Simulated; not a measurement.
Ionisation ladder of molybdenum, from Mo I to Mo XI. Each ion is in the ground configuration listed by NIST, and IE = E(next ion) - E(this ion). All-electron calculation, Dirac Kohn-Sham, BLYP, spin-unpolarised, spherical densities, finite nucleus; open shells fill j = l - 1/2 first; Fermi nuclear charge, rms radius 4.4091 fm. Program: a radial shooting solver on a logarithmic mesh with Libxc functionals.

\begin{tabular}{lrrrrrrrr}
species & configuration & E (hartree) & IE, Delta-SCF (eV) & -e(HOMO) (eV) & HOMO & IE, NIST (eV) & kind & error (eV) \\ \hline
Mo I & [Kr] 4d5 5s1 & -4049.69339 & 6.914 & 3.490 & 4d5/2 & 7.092 & exp. & -0.179 \\
Mo II & [Kr] 4d5 & -4049.43932 & 15.232 & 10.215 & 4d5/2 & 16.2 & semi-emp. & -0.928 \\
Mo III & [Kr] 4d4 & -4048.87957 & 26.736 & 20.813 & 4d3/2 & 27.1 & semi-emp. & -0.394 \\
Mo IV & [Kr] 4d3 & -4047.89705 & 39.513 & 32.903 & 4d3/2 & 40.3 & semi-emp. & -0.817 \\
Mo V & [Kr] 4d2 & -4046.44496 & 53.512 & 46.325 & 4d3/2 & 54.42 & semi-emp. & -0.905 \\
Mo VI & [Kr] 4d1 & -4044.47845 & 68.565 & 60.873 & 4d3/2 & 68.827 & exp. & -0.262 \\
Mo VII & [Kr] & -4041.95874 & 125.41 & 115.99 & 4p3/2 & 125.64 & semi-emp. & -0.2 \\
Mo VIII & [Ar] 3d10 4s2 4p5 & -4037.35014 & 144.64 & 134.92 & 4p3/2 & 144 & exp. & +1.0 \\
Mo IX & [Ar] 3d10 4s2 4p4 & -4032.03481 & 164.43 & 154.44 & 4p3/2 & 164.1 & exp. & +0.3 \\
Mo X & [Ar] 3d10 4s2 4p3 & -4025.99203 & 184.74 & 174.51 & 4p3/2 & 186 & semi-emp. & -1.6 \\
Mo XI & [Ar] 3d10 4s2 4p2 & -4019.20280 & 209.28 & 198.64 & 4p1/2 & 209 & theory & 0.0 \\
\end{tabular}

Reference values: NIST Atomic Spectra Database (exp. = measured, semi-emp. = semi-empirical, theory = theoretical value adopted there). Errors are taken from the NIST values before rounding. The ionisation energy per charge of the ion left behind rises most, in proportion, at Mo VII ([Kr]), from 11.427 to 17.915 eV. Against the entries that are not theoretical the mean signed error is -1.4 % and the largest -5.7 %. Spin polarisation and multiplet splitting are left out, so open shells lie too high by an amount that depends on their filling.

Beside tabulated values, note that spin-unpolarised runs miss the spin-polarisation part of the exchange energy of open shells.

Run times: 12 timed runs behind this took 0.1 to 3.4 s of wall time each (median 0.11 s), on one thread (processor not recorded).
